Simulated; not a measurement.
## Two structures, one formula

The two ends of one reaction step of C2H6BFO, closed shell (PBE0-D4/def2-TZVP).

A:

| atom | x (Å) | y (Å) | z (Å) |
| --- | --- | --- | --- |
| B1 | -0.9768 | -0.5621 | 2.2172 |
| C2 | 0.9309 | 0.4154 | -0.3636 |
| C3 | -0.2031 | 0.0230 | -1.2949 |
| O4 | -1.4548 | 0.5192 | 2.4569 |
| H5 | 0.5806 | 1.0744 | 0.4352 |
| F6 | -0.4790 | -1.7186 | 1.9754 |
| H7 | 1.3943 | -0.4618 | 0.0964 |
| H8 | 1.7181 | 0.9491 | -0.9008 |
| H9 | -0.6596 | 0.9017 | -1.7552 |
| H10 | 0.1476 | -0.6284 | -2.0988 |
| H11 | -0.9981 | -0.5120 | -0.7680 |

B:

| atom | x (Å) | y (Å) | z (Å) |
| --- | --- | --- | --- |
| B1 | -0.4222 | 0.0092 | 1.1590 |
| C2 | 0.4615 | 0.1526 | -0.1335 |
| C3 | -0.1574 | -0.4047 | -1.4102 |
| O4 | -0.1697 | 0.6279 | 2.3381 |
| H5 | 0.6044 | 1.1933 | 2.3123 |
| F6 | -1.4960 | -0.7784 | 1.1552 |
| H7 | 1.4157 | -0.3540 | 0.0695 |
| H8 | 0.7332 | 1.2071 | -0.2688 |
| H9 | -1.0847 | 0.1153 | -1.6608 |
| H10 | 0.5190 | -0.3061 | -2.2619 |
| H11 | -0.4037 | -1.4624 | -1.2989 |

Computed with an electronic-structure code (basis: def2-TZVPP); correlated methods freeze the cores. B3LYP uses VWN-RPA correlation.

Task: Which structure is lower at CCSD(T), and by how much? (To be estimated.)

Result: Computed: B, by 106.6 kJ/mol (electronic energy, against the other). By their contacts, A is a complex of C₂H₆ (CC) + BOF and B is C₂H₆BFO ([CH3][CH2][B]([OH])[F]).

All methods give the same order:

```tsv
method	E(B) − E(A) (kJ/mol)
SPW92	-141.1
PBE-D4	-103.3
BLYP-D4	-81.7
r2SCAN-D4	-112.6
B97M-V	-104.3
PBE0-D4	-120.1
B3LYP-D4	-98.3
r2SCAN0-D4	-124.6
BHLYP-D4	-115.8
CAM-B3LYP-D4	-110.3
wB97X-V	-116.1
wB97M-V	-111.7
B2PLYP	-96.3
PBE-QIDH	-121.9
RPA on PBE	-97.8
HF	-109.2
MP2	-100.6
CCSD	-109.5
CCSD(T)	-106.6
```

The T1 diagnostic stays at or below 0.013.

Labels in which every atom is bracketed show which atoms are joined, not bond orders.

For scale, one of the runs: CCSD(T)/def2-TZVPP, 239 basis functions, launched by `dft run in.yaml --threads 4 --pin off --events-out ev --progress --plain --max-ram 9574MiB`. Time: 2 min of wall clock on 4 CPU threads of an Arm Neoverse V2; the host was shared. Peak host memory: 4.9 GiB.
